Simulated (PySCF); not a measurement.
Compound: Sn(vinyl)(SiH3)3, C2H12Si3Sn.
Bonds: Sn1–C2, Sn1–Si7, Sn1–Si11, Sn1–Si15, C2–C3. Hydrogens: H4 on C2; H5, H6 on C3; H8, H9, H10 on Si7; H12, H13, H14 on Si11; H16, H17, H18 on Si15.

Computed by this run: PBE0-D3(BJ)/def2-SVP geometry optimisation, gas phase, def2 core potentials past Kr (PySCF 2.14.0); density fitting, grid level 1; the optimiser is geomeTRIC in internal coordinates, started from a GFN2-xTB structure with every atom displaced at random (about 0.03 Å).

Geometry at step 1:
```
atom  x, y, z in Å
Sn1    -0.0625    0.1520   -0.3079
C2     -0.1148    0.1730    1.8594
C3      0.4268   -0.7785    2.6298
H4     -0.5994    1.0279    2.3514
H5      0.9033   -1.7007    2.2712
H6      0.3890   -0.7157    3.7259
Si7     2.4184    0.1498   -0.9882
H8      2.9736   -1.2342   -0.8314
H9      3.1841    1.0770   -0.0997
H10     2.5816    0.5637   -2.4188
Si11   -1.3439    2.2915   -0.8585
H12    -2.7134    2.2411   -0.2505
H13    -1.5041    2.4903   -2.3331
H14    -0.6278    3.4860   -0.3022
Si15   -1.3188   -1.9868   -0.9942
H16    -0.4999   -3.1561   -0.5413
H17    -1.4811   -2.0303   -2.4822
H18    -2.6674   -2.0331   -0.3520
```

Task: Give the atomic forces at this geometry.

Result: 
```json
{"atom": "Sn1", "Fx (eV/Å)": "-0.108", "Fy (eV/Å)": "-0.041", "Fz (eV/Å)": "0.390"}
{"atom": "C2", "Fx (eV/Å)": "0.252", "Fy (eV/Å)": "-0.302", "Fz (eV/Å)": "-0.042"}
{"atom": "C3", "Fx (eV/Å)": "-0.186", "Fy (eV/Å)": "-0.012", "Fz (eV/Å)": "0.259"}
{"atom": "H4", "Fx (eV/Å)": "0.063", "Fy (eV/Å)": "-0.017", "Fz (eV/Å)": "-0.035"}
{"atom": "H5", "Fx (eV/Å)": "0.023", "Fy (eV/Å)": "0.177", "Fz (eV/Å)": "-0.266"}
{"atom": "H6", "Fx (eV/Å)": "-0.039", "Fy (eV/Å)": "0.082", "Fz (eV/Å)": "-0.003"}
{"atom": "Si7", "Fx (eV/Å)": "-0.064", "Fy (eV/Å)": "-0.082", "Fz (eV/Å)": "-0.087"}
{"atom": "H8", "Fx (eV/Å)": "-0.013", "Fy (eV/Å)": "0.062", "Fz (eV/Å)": "0.002"}
{"atom": "H9", "Fx (eV/Å)": "-0.009", "Fy (eV/Å)": "0.015", "Fz (eV/Å)": "-0.038"}
{"atom": "H10", "Fx (eV/Å)": "0.028", "Fy (eV/Å)": "0.005", "Fz (eV/Å)": "0.059"}
{"atom": "Si11", "Fx (eV/Å)": "-0.072", "Fy (eV/Å)": "0.173", "Fz (eV/Å)": "-0.188"}
{"atom": "H12", "Fx (eV/Å)": "0.061", "Fy (eV/Å)": "-0.032", "Fz (eV/Å)": "0.013"}
{"atom": "H13", "Fx (eV/Å)": "0.006", "Fy (eV/Å)": "0.008", "Fz (eV/Å)": "0.008"}
{"atom": "H14", "Fx (eV/Å)": "-0.016", "Fy (eV/Å)": "-0.056", "Fz (eV/Å)": "0.001"}
{"atom": "Si15", "Fx (eV/Å)": "0.146", "Fy (eV/Å)": "0.130", "Fz (eV/Å)": "-0.081"}
{"atom": "H16", "Fx (eV/Å)": "-0.082", "Fy (eV/Å)": "-0.023", "Fz (eV/Å)": "-0.040"}
{"atom": "H17", "Fx (eV/Å)": "-0.010", "Fy (eV/Å)": "-0.083", "Fz (eV/Å)": "0.040"}
{"atom": "H18", "Fx (eV/Å)": "0.018", "Fy (eV/Å)": "-0.004", "Fz (eV/Å)": "0.007"}
```

The largest, 0.41 eV/Å, acts on Sn1 (C2 within 3 % of it); the rms over all components is 0.115 eV/Å. The forces sum to zero within rounding, as they must for an isolated molecule in no field.

Task: Give the force on Sn1 in Eh/bohr and in nN.

Result: 0.407 eV/Å ÷ 51.422 = 0.00791 Eh/bohr, and 0.407 eV/Å × 1.602 = 0.65 nN.

Task: How far is this geometry from the end of the optimisation?

Result: 0.057 eV above it, and 0.309 Å rms away after alignment. The bonds farthest from their final lengths, with half the difference of the two atoms' forces along the bond (positive lengthens):

```tsv
bond	now (Å)	final (Å)	force along bond (eV/Å)
Sn1–C2	2.168	2.151	-0.22
Sn1–Si11	2.554	2.567	+0.14
Sn1–Si15	2.574	2.569	-0.07
Sn1–Si7	2.572	2.568	+0.08
Si11–H14	1.500	1.496	-0.04
C2–C3	1.339	1.335	-0.10
```

The angle farthest from its final value is C2–Sn1–Si11, 101.3° against 109.8°.

Of the 2 listed bonds off by 0.010 Å or more, this force points towards the final length in 2.

What follows is the cost of the whole optimisation. Time: 5.6 min wall; peak memory 0.71 GiB. Hardware: Arm Neoverse V2, one thread, shared host.
